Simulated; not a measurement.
```xyz
10

F    -2.0672    1.8132    0.5254
Si   -0.5726    1.3072    0.2346
C    -0.5160   -0.5205    0.0212
Al    1.2350   -1.3101   -0.3363
H    -0.1151    2.0039   -0.9952
H     0.2582    1.7380    1.3887
H    -0.9115   -0.9778    0.9365
H    -1.1787   -0.7802   -0.8137
H     2.1335   -1.8073    0.8721
H     1.7345   -1.4666   -1.8333
```

The species carries charge 0 and has multiplicity 1.

(1) List the CAM-B3LYP/def2-TZVPP orbital energies in eV. (An estimate is asked.)

Answers

(1) The calculation gave: Occupied: -1801.74, -1526.53, -673.16, -278.36, -146.20, -114.58, -101.59, -101.51, -101.50, -75.35, -75.11, -75.10, -34.28, -21.28, -16.83, -14.29, -14.24, -13.79, -13.31, -13.19, -10.93, -10.82, -10.03, -9.84. Lowest empty: -0.82, 1.19, 1.52, 2.23, 2.67, 2.82, 3.16, 3.21.
